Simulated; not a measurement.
Question: Calculated with a radial shooting solver on a logarithmic mesh with Libxc functionals: scalar-relativistic Kohn-Sham, exchange-only LDA, spin-polarised, spherical densities, finite nucleus; open shells are filled with parallel spins first (spin-orbit coupling, left out, can overturn this in heavy ions); Fermi nuclear charge, rms radius of each element as measured or else 0.836 A^(1/3) + 0.57 fm. Response by self-consistent Sternheimer equations with the Hartree and adiabatic exchange-only LDA kernel, the relativistic mass of each level held fixed and spin-orbit coupling left out. For heavy and open-shell atoms this level of theory can miss by tens of per cent. Rank Mg2+, Sg3+, Ra, Ru, Bi3+, Ge, Hs+, F2+ (NIST ground configurations) by static dipole polarisability, largest first.

Answer: Ra 244.3, Ru 61.60, Ge 51.29, Hs+ 29.35, Sg3+ 11.34, Bi3+ 9.536, F2+ 1.279, Mg2+ 0.5229 bohr^3.

Timing: 8 timed runs behind this needed 0.21 to 2.2 s of wall time each (median 1.3 s), on one thread (processor not recorded).
